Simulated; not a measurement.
The numbers below are computed, except where a source is named.
Species: O II. Configuration: [He] 2s2 2p3. Level of theory: scalar-relativistic Kohn-Sham, exchange-only B88, spin-polarised, spherical densities, point nucleus; open shells are filled with parallel spins first (a radial shooting solver on a logarithmic mesh with Libxc functionals).

Normalised radial functions P(r) = r R(r), r in bohr:

r,1s up,2p down
0.0131,0.5111,0.0026
0.01454,0.5606,0.0032
0.01613,0.6140,0.0039
0.0179,0.6716,0.0048
0.01986,0.7335,0.0058
0.02204,0.7997,0.0071
0.02445,0.8702,0.0087
0.02713,0.9449,0.0106
0.0301,1.0237,0.0128
0.0334,1.1062,0.0156
0.03706,1.1919,0.0189
0.04113,1.2803,0.0229
0.046,1.3773,0.0281
0.05104,1.4681,0.0340
0.05664,1.5581,0.0409
0.06284,1.6458,0.0492
0.06973,1.7293,0.0590
0.07737,1.8066,0.0706
0.08585,1.8752,0.0841
0.09526,1.9327,0.1000
0.1057,1.9765,0.1185
0.1173,2.0039,0.1398
0.1301,2.0126,0.1643
0.1444,2.0003,0.1922
0.1602,1.9652,0.2238
0.1792,1.9010,0.2621
0.1989,1.8165,0.3016
0.2207,1.7090,0.3449
0.2448,1.5806,0.3918
0.2717,1.4346,0.4418
0.3015,1.2754,0.4942
0.3345,1.1083,0.5482
0.3712,0.9392,0.6026
0.4118,0.7743,0.6561
0.457,0.6194,0.7070
0.5071,0.4792,0.7539
0.5626,0.3573,0.7951
0.6243,0.2558,0.8289
0.6983,0.1697,0.8545
0.7748,0.1101,0.8662
0.8597,0.0676,0.8650
0.954,0.0390,0.8503
1.059,0.0211,0.8223
1.175,0.0106,0.7818
1.303,0.0049,0.7300
1.446,0.0021,0.6689
1.605,0.0008,0.6008
1.78,0.0003,0.5280
1.976,0.0001,0.4534
2.192,0.0000,0.3796
2.452,0.0000,0.3039
2.721,0.0000,0.2393
3.019,0.0000,0.1821
3.35,0.0000,0.1334
3.717,0.0000,0.0936
4.124,0.0000,0.0627
4.576,0.0000,0.0399

1s up: eigenvalue -533.06 eV, 0 radial nodes, <r> = 0.200 bohr, 90 % of the charge inside 0.358 bohr. 2p down (empty): eigenvalue -18.928 eV, 0 radial nodes, <r> = 1.20 bohr, 90 % of the charge inside 2.07 bohr.

Cost: the calculation behind this took 0.1 s of wall time on one thread (processor not recorded).
